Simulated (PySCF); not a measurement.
One of the candidates below gave these computed data.

All candidates are C6H14Si3.

* Dipole: 0.54 D [PBE0/pcSseg-1]
* Rotational structure: rotational constants A, B, C: 1.489, 0.497, 0.420 GHz [GFN2-xTB]
* NMR, other nuclei: isotropic shieldings of nuclei other than C and H, by class: 399 (1 Si), 427 (1 Si), 449 (1 Si) ppm [GIAO PBE0/pcSseg-1]
* 13C NMR: chemical shifts (computed TMS as zero) by class: 106.1 (1 C), 84.1 (1 C), 36.1 (1 C), 25.2 (1 C), 19.8 (2 C) ppm [GIAO PBE0/pcSseg-1]
* 1H NMR: chemical shifts (computed TMS as zero) by class: 4.87 (1 H), 4.29 (2 H), 3.79 (3 H), 2.60 (1 H), 2.01 (1 H), 1.76 (2 H), 1.31 (2 H), 1.11 (2 H) ppm [GIAO PBE0/pcSseg-1]

The electronic properties come from PySCF, for the isolated species, density fitting. Levels stand in brackets. One conformer (not necessarily the lowest) at the GFN2-xTB geometry, without solvent, vibrations or thermal averaging. NMR values are class means; diastereotopic atoms form classes of their own.

Task: Which candidate is it?
A. `C#C[SiH2][Si@H]1C[C@@H](C[SiH3])C1`
B. `C#C[C@@H]1[SiH2]C[SiH2][C@@H](C)[SiH2]1`
C. `CC#C[Si@@H]1C[C@@H](C[SiH3])[SiH2]1`

Result: A. It is `C#C[SiH2][Si@H]1C[C@@H](C[SiH3])C1`. Numbering: `[CH:1]#[C:2][SiH2:3][Si@H:4]1[CH2:5][C@@H:6]([CH2:7][SiH3:8])[CH2:9]1`. Its formula, C6H14Si3, gives 3 degrees of unsaturation: 1 ring and 2 π bonds in the structure found. 6 carbons fall into 5 classes; from least to most shielded: terminal alkyne carbon [C1] (106.1 ppm), alkyne carbon [C2] (84.1 ppm), four-membered-ring carbon [C6] (36.1 ppm), chain sp3 carbon bound to silicon [C7] (25.2 ppm), ring sp3 carbon bound to silicon [C5/C9] (19.8 ppm, 2 C, up to 3.9 ppm apart in this geometry). Hydrogen classes from least to most shielded: 1 H on an SiH silicon, Si4 (4.87 ppm), 2 H on an SiH2 silicon, Si3 (4.29 ppm), 3 H on an SiH3 silicon, Si8 (3.79 ppm), 1 H on a four-membered-ring carbon, C6 (2.60 ppm), 1 H on a terminal alkyne carbon, C1 (2.01 ppm), 2 H on 2 like atoms (sp3 carbon bound to silicon), C5/C9 (1.76 ppm), 2 H on 2 like atoms (sp3 carbon bound to silicon), C5/C9 (1.31 ppm), 2 H on an sp3 carbon bound to silicon, C7 (1.11 ppm). The other shieldings belong to: 399 ppm, SiH silicon [Si4]; 427 ppm, SiH3 silicon [Si8]; 449 ppm, SiH2 silicon [Si3]. The optimised geometry has point group C1 and is an asymmetric top.

The others, at the same levels:
- `C#C[C@@H]1[SiH2]C[SiH2][C@@H](C)[SiH2]1` fails: it has 6 carbon classes against 5; its computed 13C shifts are 88.8 (1 C), 72.9 (1 C), 13.4 (1 C), -0.3 (1 C), -1.2 (1 C), -11.1 (1 C) ppm, 1H shifts are 4.68 (1 H), 4.58 (1 H), 4.56 (1 H), 4.41 (1 H), 4.23 (1 H), 4.14 (1 H), 1.40 (1 H), 1.38 (1 H), 1.21 (3 H), 0.79 (1 H), 0.46 (1 H), -0.32 (1 H) ppm and rotational constant A is 1.204 GHz (against 1.489 GHz).
- `CC#C[Si@@H]1C[C@@H](C[SiH3])[SiH2]1` fails: it has 6 carbon classes against 5; its computed 13C shifts are 117.3 (1 C), 82.9 (1 C), 31.6 (1 C), 25.7 (1 C), 22.3 (1 C), 6.4 (1 C) ppm, 1H shifts are 5.09 (1 H), 4.73 (1 H), 4.33 (1 H), 3.75 (3 H), 2.20 (1 H), 2.13 (3 H), 2.08 (1 H), 1.29 (1 H), 1.18 (1 H), 1.00 (1 H) ppm and rotational constant A is 2.085 GHz (against 1.489 GHz).

Each candidate is one conformer, not necessarily the lowest. The conformers computed, where there is a choice (atom-mapped SMILES and torsion angles):
- `[CH:1]#[C:2][SiH2:3][Si@H:4]1[CH2:5][C@@H:6]([CH2:7][SiH3:8])[CH2:9]1`: C2–Si3–Si4–C5 -40°, C5–C6–C7–Si8 179°
- `[CH3:1][C:2]#[C:3][Si@@H:4]1[CH2:5][C@@H:6]([CH2:7][SiH3:8])[SiH2:9]1`: C5–C6–C7–Si8 -173°

The conformers of `C#C[C@@H]1[SiH2]C[SiH2][C@@H](C)[SiH2]1` aren't listed.

Time and hardware: 3 timed runs behind this (PBE0/pcSseg-1 NMR shielding; inputs of 23 atoms) took 73 s to 3.4 min of wall time each, on one thread of Arm Neoverse V1 or Intel Xeon at 2.5 GHz. The hosts were shared with other jobs, which can slow a run.
